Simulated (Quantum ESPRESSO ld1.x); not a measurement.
Species: Cf XC. Configuration: [He] 2s2 2p5.

Method: Dirac Kohn-Sham, BLYP, spin-unpolarised, spherical densities, point nucleus; open shells fill j = l - 1/2 first; computed with ld1.x of Quantum ESPRESSO 7.5.

Energy parts (hartree):
total: -20077.57
kinetic: 27923.55
electron-nucleus: -48819.77
Hartree: 1010.28
exchange-correlation: -191.63

Orbitals (lengths in bohr, moments of r in powers of bohr; <r^-3> diverges for s and p1/2; r(max) is where P^2 peaks):
orbital  occ.  eigenvalue (hartree)  <1/r>  <r^-3>  r(max)
1s1/2       2              -5359.02  139.2       -  0.0072
2s1/2       2              -1305.05  36.31       -   0.043
2p1/2       2              -1279.94  36.06       -   0.031
2p3/2       3              -1077.90  25.03   46780   0.040
3s1/2       0              -540.336  14.22       -   0.118
3p1/2       0              -531.735  14.13       -   0.108
3p3/2       0              -475.170  10.96   14470   0.124

The highest occupied level is 2p3/2 at -29331 eV. Summed over all electrons, <r^2> = 0.02008 bohr^2, which gives a Langevin (diamagnetic) susceptibility term of -0.0159 x 10^-6 cm^3/mol. For comparison, the ionisation energy in NIST's Atomic Spectra Database is 29500 eV (theoretical). In exact Kohn-Sham theory the highest level is minus the ionisation energy, but local and semilocal functionals leave it too shallow, through self-interaction and a potential that decays too fast; potentials with the right tail come closer. The density falls to 0.001 e/bohr^3 at r = 0.24 bohr.

Beside tabulated values, note that spin-unpolarised runs miss the spin-polarisation part of the exchange energy of open shells.

Cost: the calculation behind this took 1.2 s on one thread (processor not recorded).
